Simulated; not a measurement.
Dispersion coefficients C6 (hartree bohr^6) between ground-configuration atoms and ions, from the Casimir-Polder integral (3/pi) of alpha_A(iw) alpha_B(iw). Calculated with a radial shooting solver on a logarithmic mesh with Libxc functionals: scalar-relativistic Kohn-Sham, PBE, spin-unpolarised, spherical densities, finite nucleus; Fermi nuclear charge, rms radius of each element as measured or else 0.836 A^(1/3) + 0.57 fm. Response by self-consistent Sternheimer equations with the Hartree and adiabatic LDA kernel, the relativistic mass of each level held fixed and spin-orbit coupling left out. For heavy and open-shell atoms this level of theory can miss by tens of per cent.

C6     Si3+   Fm3+     P+     Fm   Pr2+     Cs    Hs+
Si3+  11.29
Fm3+  19.76  48.57
P+    29.23  52.74  76.50
Fm    128.0  197.6  322.1   1648
Pr2+  26.03  56.72  68.94  278.9  70.38
Cs    203.9  277.1  500.1   3022  447.4   6810
Hs+   58.26  112.7  152.7  635.7  143.3  978.5  309.5

Static polarisabilities (bohr^3): Si3+ ([Ne] 3s1) 6.282, Fm3+ ([Rn] 5f11) 6.912, P+ ([Ne] 3s2 3p2) 14.75, Fm ([Rn] 5f12 7s2) 117.4, Pr2+ ([Xe] 4f3) 19.26, Cs ([Xe] 6s1) 400.0, Hs+ ([Rn] 5f14 6d5 7s2) 28.60. The combination rule 2 Ca Cb / ((alpha_b/alpha_a) Ca + (alpha_a/alpha_b) Cb) gives 2948 for Cs-Fm, against 3022 from the integral.

Time and hardware: 7 timed runs behind this took 0.2 to 2.6 s of wall time each (median 0.84 s), on one thread (processor not recorded).
